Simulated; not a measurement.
Species: Sn3+. Configuration: [Kr] 4d10 5s1.

Method: scalar-relativistic Kohn-Sham, SCAN, spin-polarised, spherical densities, finite nucleus; open shells are filled with parallel spins first (spin-orbit coupling, left out, can overturn this in heavy ions); meta-GGA in the generalised Kohn-Sham scheme; Fermi nuclear charge, rms radius 4.6519 fm; computed with a radial shooting solver on a logarithmic mesh with Libxc functionals.

Energy parts (eV):
part                       energy
total                 -168068.755
kinetic                175478.909
electron-nucleus      -405011.478
Hartree                 65954.669
exchange-correlation    -4490.855

Orbitals (lengths in bohr, moments of r in powers of bohr):
orbital,occ.,eigenvalue (eV),<1/r>
1s up,1,-29096.60,53.08
1s down,1,-29096.53,53.08
2s up,1,-4434.242,12.13
2s down,1,-4434.220,12.13
2p up,3,-3980.012,11.65
2p down,3,-3979.978,11.65
3s up,1,-886.4000,4.316
3s down,1,-886.3650,4.316
3p up,3,-736.6495,4.102
3p down,3,-736.6042,4.102
3d up,5,-507.0458,3.864
3d down,5,-507.0008,3.864
4s up,1,-167.2520,1.686
4s down,1,-167.1733,1.685
4p up,3,-121.8047,1.534
4p down,3,-121.7364,1.534
4d up,5,-55.8309,1.226
4d down,5,-55.4992,1.236
5s up,1,-36.8915,0.6116

The highest occupied level is 5s up at -36.892 eV. The spin density at the nucleus is 53.49 e/bohr^3 (1s 0.25, 2s 0.14, 3s 0.12, 4s 0.81, 5s 52.17). Spin moment in Bohr magnetons: 1. Summed over all electrons, <r^2> = 27.93 bohr^2, which gives a Langevin (diamagnetic) susceptibility term of -22.1 x 10^-6 cm^3/mol. For comparison, the ionisation energy in NIST's Atomic Spectra Database is 40.74 eV (measured). In exact Kohn-Sham theory the highest level is minus the ionisation energy, but local and semilocal functionals leave it too shallow, through self-interaction and a potential that decays too fast; potentials with the right tail come closer. The electron density at the nucleus is 1.965e+05 e/bohr^3 (large components only). The density falls to 0.001 e/bohr^3 at r = 3.31 bohr.

Empty levels of this run are not shown, since the potential may be unsettled where no density lies.

Time and hardware: the calculation behind this needed 0.32 s (wall time) on one thread (processor not recorded).
